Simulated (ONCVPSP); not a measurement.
**An odd input for ONCVPSP 4.0.1 (barium)**

Command:

```bash
oncvpsp.x < Ba.dat > Ba.out
```

Input:

```
# ATOM AND REFERENCE CONFIGURATION
# atsym  z   nc   nv     iexc    psfile
  Ba 56.00   11    1  -116133      upf
#
#   n    l    f
    1    0    2.00
    2    0    2.00
    2    1    6.00
    3    0    2.00
    3    1    6.00
    3    2   10.00
    4    0    2.00
    4    1    6.00
    4    2   10.00
    5    0    2.00
    5    1    6.00
    6    0    2.00
#
# PSEUDOPOTENTIAL AND OPTIMIZATION
# lmax
    2
#
#   l,   rc,      ep,       ncon, nbas, qcut
    0    4.00    0.00    2    6    1.40
    1    3.55    0.39    5    8    1.80
    2    3.35    0.43    4    7    3.30
#
# LOCAL POTENTIAL
# lloc, lpopt,  rc(5),   dvloc0
    4    5    2.40   -1.00
#
# VANDERBILT-KLEINMAN-BYLANDER PROJECTORs
# l, nproj, debl
    0    2    3.00
    1    2    2.80
    2    2    3.30
#
# MODEL CORE CHARGE
# icmod, fcfact, rcfact
    2    0.20    0.65
#
# LOG DERIVATIVE ANALYSIS
# epsh1, epsh2, depsh
   -2.00    5.00    0.02
#
# OUTPUT GRID
# rlmax, drl
    6.00    0.01
#
# TEST CONFIGURATIONS
# ncnf
    4
# nvcnf
#   n    l    f
    1
    6    0    1.00
#
    1
    6    0    1.50
#
    2
    6    0    1.00
    6    1    1.00
#
    2
    6    0    1.50
    5    2    0.50
#
```

This is an input that runs to its end, with one change: ncon of l = 0 set to 2. The unchanged file is no sound one. Note: ghosts flagged at negative energy: s at -7.2 eV; GHOST(+) flagged for s at 86.0 eV. A true bound ghost makes a file unfit for plane-wave use.

Task: How does the run end?

Result: The program refuses the input: "test_data: must have 3 <= ncon <= 5, l= 0".

```
ONCVPSP  (Optimized Norm-Conservinng Vanderbilt PSeudopotential)
scalar-relativistic version 4.0.1

test_data: must have 3 <= ncon <= 5, l=   0
ERROR: test_data found   1 ERROR; stopping
```
